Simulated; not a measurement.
Values are calculated unless marked as measured or tabulated.
Neutral hassium, 108 electrons, occupied as [Rn] 5f14 6d6 7s2.

Code: a radial shooting solver on a logarithmic mesh with Libxc functionals. Model: Dirac Kohn-Sham, PBE, spin-unpolarised, spherical densities, finite nucleus; open shells fill j = l - 1/2 first; Fermi nuclear charge, rms radius 5.97 fm (estimated from 0.836 A^(1/3) + 0.57 fm).

Energy parts (hartree):
| part | energy |
|---|---|
| total | -42861.3456 |
| kinetic | 58845.1304 |
| electron-nucleus | -116542.1432 |
| Hartree | 15488.4624 |
| exchange-correlation | -652.7952 |

Orbitals (lengths in bohr, moments of r in powers of bohr; r(max) is where P^2 peaks):
| orbital | occ. | eigenvalue (hartree) | <1/r> | r(max) |
|---|---|---|---|---|
| 1s1/2 | 2 | -6374.983 | 169.8 | 0.005810 |
| 2s1/2 | 2 | -1272.308 | 44.90 | 0.03715 |
| 2p1/2 | 2 | -1237.441 | 45.29 | 0.02481 |
| 2p3/2 | 4 | -912.8732 | 27.52 | 0.03611 |
| 3s1/2 | 2 | -337.0750 | 15.89 | 0.1064 |
| 3p1/2 | 2 | -320.2170 | 15.89 | 0.09709 |
| 3p3/2 | 4 | -242.4118 | 11.16 | 0.1191 |
| 3d3/2 | 4 | -215.9582 | 11.06 | 0.09031 |
| 3d5/2 | 6 | -202.0568 | 10.30 | 0.09579 |
| 4s1/2 | 2 | -93.99665 | 6.783 | 0.2356 |
| 4p1/2 | 2 | -85.85830 | 6.698 | 0.2300 |
| 4p3/2 | 4 | -64.02702 | 5.086 | 0.2706 |
| 4d3/2 | 4 | -51.30922 | 4.917 | 0.2566 |
| 4d5/2 | 6 | -47.64847 | 4.647 | 0.2673 |
| 4f5/2 | 6 | -30.91997 | 4.427 | 0.2199 |
| 4f7/2 | 8 | -29.86019 | 4.326 | 0.2244 |
| 5s1/2 | 2 | -23.24446 | 3.118 | 0.4722 |
| 5p1/2 | 2 | -19.69351 | 3.013 | 0.4779 |
| 5p3/2 | 4 | -13.64634 | 2.387 | 0.5557 |
| 5d3/2 | 4 | -8.46523 | 2.177 | 0.5785 |
| 5d5/2 | 6 | -7.59236 | 2.066 | 0.6013 |
| 6s1/2 | 2 | -3.78790 | 1.345 | 0.9563 |
| 6p1/2 | 2 | -2.59538 | 1.228 | 1.014 |
| 5f5/2 | 6 | -1.62159 | 1.648 | 0.6645 |
| 6p3/2 | 4 | -1.48058 | 0.9541 | 1.218 |
| 5f7/2 | 8 | -1.45677 | 1.603 | 0.6781 |
| 7s1/2 | 2 | -0.27681 | 0.4540 | 2.368 |
| 6d3/2 | 4 | -0.22164 | 0.6519 | 1.546 |
| 6d5/2 | 2 | -0.15287 | 0.5922 | 1.655 |
| 7p1/2 | 0 | -0.08609 | 0.3341 | 2.965 |

The highest occupied level is 6d5/2 at -4.160 eV. Summed over all electrons, <r^2> = 83.24 bohr^2, which gives a Langevin (diamagnetic) susceptibility term of -65.9 x 10^-6 cm^3/mol. The electron density at the nucleus is 2.46e+07 e/bohr^3. For comparison, the ionisation energy in NIST's Atomic Spectra Database is 7.6 eV (semi-empirical). In exact Kohn-Sham theory the highest level is minus the ionisation energy, but local and semilocal functionals leave it too shallow, through self-interaction and a potential that decays too fast; potentials with the right tail come closer. The density falls to 0.001 e/bohr^3 at r = 4.63 bohr.

Beside tabulated values, note that spin-unpolarised runs miss the spin-polarisation part of the exchange energy of open shells.

The calculation behind this needed 0.23 s on one thread (processor not recorded).
